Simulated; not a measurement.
Species: Fm3+. Configuration: [Rn] 5f10 6d1 (not the ground configuration).

Method: scalar-relativistic Kohn-Sham, BLYP, spin-unpolarised, spherical densities, finite nucleus; Fermi nuclear charge, rms radius 5.89 fm (estimated from 0.836 A^(1/3) + 0.57 fm); computed with a radial shooting solver on a logarithmic mesh with Libxc functionals.

Energy parts (hartree):
part                       energy
total                 -34691.9419
kinetic                42388.0553
electron-nucleus      -89161.3026
Hartree                12631.6558
exchange-correlation    -550.3504

Orbitals (lengths in bohr, moments of r in powers of bohr; r(90%) holds 90 % of the orbital's charge):
| orbital | occ. | eigenvalue (hartree) | r(90%) | <r^2> |
|---|---|---|---|---|
| 1s | 2 | -5240.709 | 0.0224 | 0.0002050 |
| 2s | 2 | -1013.824 | 0.0790 | 0.003026 |
| 2p | 6 | -815.3087 | 0.0789 | 0.002844 |
| 3s | 2 | -263.6134 | 0.191 | 0.01943 |
| 3p | 6 | -209.5386 | 0.204 | 0.02161 |
| 3d | 10 | -168.4852 | 0.193 | 0.01814 |
| 4s | 2 | -71.25842 | 0.399 | 0.08808 |
| 4p | 6 | -53.65477 | 0.439 | 0.1054 |
| 4d | 10 | -38.01608 | 0.464 | 0.1139 |
| 4f | 14 | -22.20080 | 0.467 | 0.1077 |
| 5s | 2 | -17.39086 | 0.797 | 0.3584 |
| 5p | 6 | -11.73252 | 0.911 | 0.4626 |
| 5d | 10 | -6.36208 | 1.07 | 0.6207 |
| 5f | 10 | -1.45171 | 1.62 | 1.277 |
| 6s | 2 | -3.42276 | 1.74 | 1.678 |
| 6p | 6 | -2.05695 | 2.19 | 2.609 |
| 6d | 1 | -0.92718 | 3.34 | 5.744 |

The highest occupied level is 6d at -25.230 eV. The density falls to 0.001 e/bohr^3 at r = 3.57 bohr. Summed over all electrons, <r^2> = 51.05 bohr^2, which gives a Langevin (diamagnetic) susceptibility term of -40.4 x 10^-6 cm^3/mol.

The calculation behind this took 0.18 s of wall time on one thread (processor not recorded).
